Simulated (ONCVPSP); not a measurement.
LDA (Perdew-Wang 92) ONCV dataset for gallium, fully relativistic all-electron reference.

```json
{
 "Element": "gallium (Ga)",
 "Generator": "ONCVPSP 4.0.1",
 "Type": "optimised norm-conserving Vanderbilt (ONCV)",
 "Functional": "LDA (Perdew-Wang 92)",
 "Relativity": "fully relativistic",
 "Frozen core": "[Ar]",
 "Valence charge": "13",
 "Reference configuration": "3d10 4s2 4p1",
 "Partial waves": "4s: rc 1.45 bohr, ncon 5, nbas 8, qcut 5.4 1/bohr, 1 projector; 4p: rc 2.75 bohr, ncon 3, nbas 7, qcut 3.5 1/bohr, 2 projectors, debl 1.4 Ha; 3d: rc 1.00 bohr, ncon 4, nbas 8, qcut 17.1 1/bohr, 2 projectors, debl 0.9 Ha",
 "Local potential": "polynomial inside 0.65 bohr (lpopt 5, dvloc0 -1 Ha)",
 "Core correction": "polynomial model core, fcfact 0.4"
}
```

Open shells are filled in proportion to 2j + 1.

All-electron outer shells of the reference configuration (LDA (PZ), scalar-relativistic, ld1.x):

| shell | level (eV) | outermost node (bohr) | outermost maximum (bohr) |
| --- | --- | --- | --- |
| 3s | -147.43 | 0.27 | 0.56 |
| 3p | -98.65 | 0.24 | 0.56 |
| 3d | -19.40 | – | 0.53 |
| 4s | -9.17 | 0.81 | 1.87 |
| 4p | -2.74 | 0.87 | 2.53 |

(1) Does the generator finish with these settings?

Answers

(1) No. ONCVPSP 4.0.1 stopped with "optimize: ERROR ps0norm > uunorm, code will stop": the continuity conditions at rc already need more norm inside rc than the all-electron wave has, so norm conservation cannot be met. It happened in the s channel.

Run time: the ONCVPSP run behind this lasted 0.31 s of wall time on one thread (processor not recorded).
